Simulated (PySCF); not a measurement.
## At (astatine, neutral) across methods

[Xe] 4f14 5d10 6s1 6p6, 2S determinant (an excited configuration). Computed with PySCF 2.14 in ANO-RCC-VTZP, with scalar relativity by spin-free X2C-1e.

```json
{"method": "PBE0", "E (hartree)": "-22871.97", "mean ε 6s α (eV)": "-22.692", "mean ε 6p α (eV)": "-8.853", "mean ε 6p β (eV)": "-7.882", "Σ⟨r²⟩ (bohr²)": "78.00", "⟨S²⟩": "0.756"}
{"method": "r2SCAN", "E (hartree)": "-22872.17", "mean ε 6s α (eV)": "-21.426", "mean ε 6p α (eV)": "-8.039", "mean ε 6p β (eV)": "-7.237", "Σ⟨r²⟩ (bohr²)": "78.06", "⟨S²⟩": "0.759"}
{"method": "UHF", "E (hartree)": "-22865.63955", "mean ε 6s α (eV)": "-28.427", "mean ε 6p α (eV)": "-11.895", "mean ε 6p β (eV)": "-9.232", "Σ⟨r²⟩ (bohr²)": "79.60", "⟨S²⟩": "0.787"}
{"method": "LDA", "E (hartree)": "-22858.72", "mean ε 6s α (eV)": "-20.762", "mean ε 6p α (eV)": "-7.741", "mean ε 6p β (eV)": "-7.276", "Σ⟨r²⟩ (bohr²)": "77.88", "⟨S²⟩": "0.752"}
{"method": "PBE", "E (hartree)": "-22872.34", "mean ε 6s α (eV)": "-20.506", "mean ε 6p α (eV)": "-7.594", "mean ε 6p β (eV)": "-7.063", "Σ⟨r²⟩ (bohr²)": "78.03", "⟨S²⟩": "0.752"}
```

Spin-orbit coupling, which splits the p, d and f shells strongly at this Z, is absent.
